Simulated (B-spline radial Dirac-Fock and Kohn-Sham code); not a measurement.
**Cross section and asymmetry of the 6p1/2 subshell of Fm³⁺**

System: Fm³⁺, configuration [Rn] 5f10 7p1 (not the ground configuration). The computed 6p1/2 threshold is 78.58 eV; without correlation, outer thresholds are uncertain by 1 to 2 eV. With an open shell the threshold is an average over the terms of the final ion.

The computed values come from a radial B-spline solver: independent-particle photoionisation in a Dirac-Hartree-Slater potential with a Latter tail, all multipoles, thresholds from Dirac-Fock ΔSCF. Interchannel coupling and autoionising resonances are not included, so magnitudes near threshold are approximate.

```tsv
kinetic energy (eV)	σ (Mb)	β
1.5	1.24	1.96
1.9	1.23	1.96
2.3	1.20	1.96
2.9	1.18	1.96
3.7	1.15	1.97
4.6	1.11	1.97
5.7	1.07	1.96
7.2	1.02	1.96
9.0	0.956	1.95
11.2	0.889	1.94
14.0	0.812	1.92
17.5	0.716	1.90
21.9	0.627	1.87
27.4	0.540	1.83
34.2	0.451	1.77
42.8	0.363	1.71
53.5	0.282	1.62
66.9	0.210	1.51
83.7	0.151	1.37
104.7	0.105	1.20
130.9	0.0712	1.01
163.6	0.0474	0.79
204.6	0.0311	0.54
255.8	0.0203	0.29
319.9	0.0134	0.09
400.0	0.00904	0.00
```

The cross section shows no minimum in this range. It is largest at the lowest energy, 1.24 Mb. β ranges from 0.00 (at 400.0 eV) to 1.97.
